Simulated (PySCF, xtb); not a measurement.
cyclobutylmethylsilane (C₅H₁₂Si), SMILES C1CC(C[SiH3])C1. Other conformers were not sampled.

Harmonic wavenumbers (cm⁻¹) from GFN2-xTB run with xtb at its own minimum, in rising order: 77, 86, 116, 167, 331, 387, 508, 532, 674, 753, 775, 792, 795, 798, 813, 825, 922, 993, 1028, 1036, 1041, 1078, 1155, 1180, 1186, 1216, 1235, 1246, 1256, 1261, 1278, 1344, 1475, 1477, 1484, 1498, 2254, 2255, 2263, 2949, 2956, 2969, 2989, 2997, 3006, 3010, 3013, 3017.

**Question.** What does r2SCAN-D4/def2-SVP in PySCF 2.14.0 give at its own minimum? (An estimate is asked for; the answer gives what the named calculation found.)

**Answer.** 80, 124, 138, 186, 321, 394, 506, 547, 648, 736, 771, 788, 824, 900, 919, 940, 945, 949, 952, 981, 1017, 1063, 1122, 1175, 1187, 1213, 1238, 1249, 1251, 1267, 1285, 1364, 1417, 1442, 1452, 1480, 2212, 2217, 2218, 3014, 3024, 3036, 3041, 3054, 3074, 3104, 3108, 3124. Paired by order, the mean absolute difference is 37 cm⁻¹ and the zero-point energies are 95.1 and 95.9 kcal/mol.
